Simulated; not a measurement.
The same path of BClH2O + H2S (8 atoms, charge 0, multiplicity 1) was run 3 times with different band settings. Lost on the way: B1–H2, S6–H8. Made: B1–S6, H2–H8.

Method: RKS B3LYP-D4/6-31G*.

Relaxed end points:

```xyz
8
Properties=species:S:1:pos:R:3
B -0.078 -0.639 -0.205
H 0.180 -1.207 0.808
O 0.848 -0.136 -1.045
H 1.743 -0.248 -0.690
Cl -1.783 -0.484 -0.684
S 0.031 2.391 1.300
H -0.735 2.444 0.191
H -1.039 2.338 2.121
```

```xyz
8
Properties=species:S:1:pos:R:3
B 0.039 0.734 -0.578
H -0.399 -0.626 2.611
O 1.251 0.140 -0.595
H 1.224 -0.774 -0.918
Cl -1.421 -0.148 -1.120
S -0.030 2.452 0.016
H -1.358 2.617 -0.137
H -0.141 0.064 2.517
```

Common settings: movable images 7; climbing image yes; spring 5.0 eV/Å²; optimiser quadratic models (default); start path through a guess of the saddle point; end points relaxed.

| run | force threshold | iteration limit |
| --- | --- | --- |
| 1 | 0.03 eV/Å | 48 |
| 2 | 0.5 eV/Å | 52 |
| 3 | 0.5 eV/Å | 60 |

**Question.** What does each run give, and how far can it be trusted?

**Answer.** Run 1: converged after 22 iterations, highest image 1.649 eV above the first end. Neighbouring images differ by up to 1.5 eV, so the band resolves the path poorly. A vibrational analysis at the climbing image gives one clearly imaginary mode, 1120i cm⁻¹: a first-order saddle point.
Run 2: converged after 11 iterations, highest image 1.666 eV above the first end. The threshold of 0.5 eV/Å is loose, so the images may lie well off the minimum-energy path. The order of the point at the top wasn't checked.
Run 3: converged after 11 iterations, highest image 1.666 eV above the first end. The threshold of 0.5 eV/Å is loose, so the images may lie well off the minimum-energy path. The order of the point at the top wasn't checked.
The orbitals stay closed-shell, which can raise the energy where a bond breaks towards radicals; this wasn't checked here.

Wall time of the runs: B3LYP-D4/6-31G* relaxation (2 runs, 8 atoms), 38 to 77 s each; B3LYP-D4/6-31G* vibrational analysis, 1.7 min; B3LYP-D4/6-31G* path search (3 runs, 8 atoms), 3.9 to 7.2 min each. They ran on one thread of Intel Xeon Platinum 8488C (Sapphire Rapids). Launch command: `dft run input.yaml --threads 1 --pin off --max-ram 2048MiB --backend cpu --events-out ev --progress --plain --runs-dir out`. This isn't a like-for-like benchmark. The hosts were shared with other jobs. The program was a development build.
